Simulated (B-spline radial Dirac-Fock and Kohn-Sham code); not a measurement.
## Cf²⁵⁺: scattering cross sections and density moments

System: californium as Cf²⁵⁺ in the configuration [Xe] 4f14 5d5.

Input of the calculation (task.json; shells as n, l, electrons):

```json
{"items": [{
  "Z": 98,
  "q": 25,
  "cfg": [[1, 0, 2], [2, 0, 2], [2, 1, 6], [3, 0, 2], [3, 1, 6], [3, 2, 10], [4, 0, 2], [4, 1, 6], [4, 2, 10], [4, 3, 14], [5, 0, 2], [5, 1, 6], [5, 2, 5]],
  "A": 251,
  "rrms": 5.8435,
  "do": ["scatter"],
  "s": [0.0, 0.08, 0.1, 0.12, 0.14, 0.17, 0.2, 0.24, 0.29, 0.35, 0.41, 0.5, 0.59, 0.71, 0.85, 1.01, 1.21, 1.45, 1.73, 2.07, 2.47, 2.96, 3.54],
  "pz": [0, 0.1, 0.2, 0.3, 0.4, 0.5, 0.6, 0.8, 1.0, 1.2, 1.4, 1.6, 1.8, 2.0, 2.5, 3.0, 4.0, 5.0, 7.0, 10.0, 15.0, 20.0, 30.0, 40.0, 60.0, 100.0],
  "hv_scatter": [5000, 17479.3, 30000, 50000, 100000, 200000, 500000, 1000000]
}]}
```

Run with: `python xray_run.py task.json out`

Model: Dirac-Fock orbitals of the configuration average with a finite nucleus. Program: an atomic code on a B-spline grid.

| Item | Value |
| --- | --- |
| Sum of ⟨r⟩ | 21.11 bohr |
| Sum of ⟨r²⟩ | 9.981 bohr² |
| Sum of ⟨1/r⟩ | 861.19 per bohr |
| Langevin diamagnetic susceptibility | -7.90 × 10⁻⁶ cm³/mol |
| Lamb shielding (α²/3)Σ⟨1/r⟩ | 15290 ppm |

Coherent scattering is the Thomson cross section weighted by f₀², without anomalous dispersion; incoherent scattering is Klein-Nishina weighted by S. The Lamb formula is the non-relativistic shielding expression. Electron correlation is left out.

```tsv
hν (keV)	coherent (b)	incoherent (b)	incoherent per electron (b)
5	3051	2.648	0.0363
17.4793	1336	12.74	0.174
30	694.8	18.77	0.257
50	342.8	24.09	0.330
100	114.4	27.58	0.378
200	34.83	26.22	0.359
500	6.568	20.24	0.277
1000	1.754	15.15	0.208
```

Incoherent scattering overtakes coherent scattering between 200 and 500 keV.
